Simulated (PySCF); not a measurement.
Atoms are numbered as in `[NH2:1][Si:2]([SiH3:3])([SiH3:4])[CH2:5][SiH3:6]`; H(Xn) means a hydrogen on atom n.

PySCF 2.14 calculation with GIAO PBE0/pcSseg-1 shieldings and coordinates at the GFN2-xTB level; no solvent model, non-relativistic Hamiltonian, equivalent nuclei averaged, single conformer.

Chemical shifts δ = σref − σ; ¹³C (σref 186.93) and ¹H (σref 31.72) and ²⁹Si (σref 349.16) vs TMS; ¹⁵N (σref 267.73) against NH3, all at this level.

```csv
atoms,nucleus,count,δ (ppm)
C5,¹³C,1,?
Si6,²⁹Si,1,?
Si2,²⁹Si,1,-16.1
H(C5),¹H,2,0.44
H(N1),¹H,2,-0.21
N1,¹⁵N,1,15.9
H(Si6),¹H,3,3.96
H(Si3)/H(Si4),¹H,6,3.39
Si3/Si4,²⁹Si,2,?
```

Complete the table.

Answers


- C5: -1.3 ppm, sp3 CH2 bonded to 2 Si; an electropositive neighbour leaves it electron-rich and shielded
- Si6: -77.4 ppm, silicon bonded to C, 3 H
- Si3/Si4: -117.6 ppm, silicon bonded to Si, 3 H

OH and NH positions are those of a molecule without intermolecular hydrogen bonds; in solution they move with solvent, concentration and temperature, and exchange usually removes their couplings. Shifts are as computed. Against solution values, carbons near 30 ppm lie about +3 ppm off and those near 130 ppm about +5 ppm. Of 1211 compounds with measured shifts, 218 miss one by over three times the rms of a fit or turn the order of signals round; such compounds aren't used in these exercises. Experimental scales use liquid or dissolved standards, which lie at an offset from isolated NH3 (liquid NH3: subtract about 20 ppm).

Time and hardware: the PBE0/pcSseg-1 NMR shielding run behind this (19 atoms in its input) took 36 s (wall time) on one thread of Arm Neoverse V1, with a peak memory of 0.89 GiB. The host was shared, so the time is rough.
